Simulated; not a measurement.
## Four-centre ligand exchange

Start structure (CH₇Cl₂FSi₂, closed shell), relaxed at PBE0-D4/def2-TZVP:

| atom | x (Å) | y (Å) | z (Å) |
| --- | --- | --- | --- |
| Si1 | -0.7882 | -0.1445 | -0.7366 |
| Si2 | 0.4605 | -1.6821 | 0.5118 |
| Cl3 | -1.1963 | -1.0769 | -2.5282 |
| Cl4 | -2.5641 | 0.1282 | 0.2666 |
| C5 | -0.0082 | 1.4970 | -1.0729 |
| H6 | 0.6704 | 0.4725 | 2.3294 |
| F7 | 0.7984 | 1.3840 | 2.2230 |
| H8 | 0.5580 | -1.2458 | 1.9413 |
| H9 | -0.2207 | -3.0000 | 0.5065 |
| H10 | 1.8437 | -1.8134 | -0.0137 |
| H11 | 0.9159 | 1.3635 | -1.6403 |
| H12 | -0.6910 | 2.1188 | -1.6562 |
| H13 | 0.2214 | 1.9986 | -0.1307 |

The step: CH₆Cl₂Si₂ ([CH3][Si]([SiH3])([Cl])[Cl]) + HF → CH₃Cl₂FSi ([CH3][Si]([F])([Cl])[Cl]) + SiH₄; bonds formed: Si1–F7, Si2–H6; bonds broken: Si1–Si2, H6–F7. Basis: def2-TZVPP and def2-QZVPP; cores frozen in the correlated methods. Extrapolation: Hartree–Fock as exp(−7.88 √X), correlation as X^−2.97. Energies below are by CCSD(T) at an estimated basis limit (MP2 extrapolated from triple and quadruple zeta, plus CCSD(T) − MP2 in triple zeta).

Task: What are the electronic barrier and the energy of the step, from the start structure to the end structure? (Judge from chemistry; the value comes from the calculation.)

Result: Computed: Barrier 40.44 kcal/mol; step energy -34.10 kcal/mol (downhill); reverse barrier, their difference, 74.54 kcal/mol. Barrier and step energy count from the start structure, the reverse barrier from the end structure.

The saddle point: One imaginary mode of 1047i cm⁻¹.
| pair | start (Å) | saddle (Å) | end (Å) |
| --- | --- | --- | --- |
| Si1–F7 | 3.69 | 1.95 | 1.59 |
| Si2–H6 | 2.83 | 1.79 | 1.48 |
| Si1–Si2 | 2.34 | 2.63 | 4.78 |
| H6–F7 | 0.93 | 1.20 | 2.98 |

Zero-point energy (harmonic, PBE0-D4): ZPE is 48.25 kcal/mol at the start and 46.43 kcal/mol at the saddle, so the barrier goes from 40.44 to 38.63 kcal/mol.

T1 diagnostic: at most 0.013.

Labels in which every atom is bracketed show which atoms are joined, not bond orders.

For scale, one of the runs: CCSD(T)/def2-TZVPP, 328 basis functions, launched by `dft run in.yaml --threads 4 --pin off --events-out ev --progress --plain --max-ram 66560MiB --backend cuda --devices 0, --max-vram 37GiB`. Time: 9.5 s of wall clock on 4 CPU threads of an AMD EPYC 7R13 and a share of one NVIDIA H100; the host was shared. Peak host memory: 0.84 GiB.
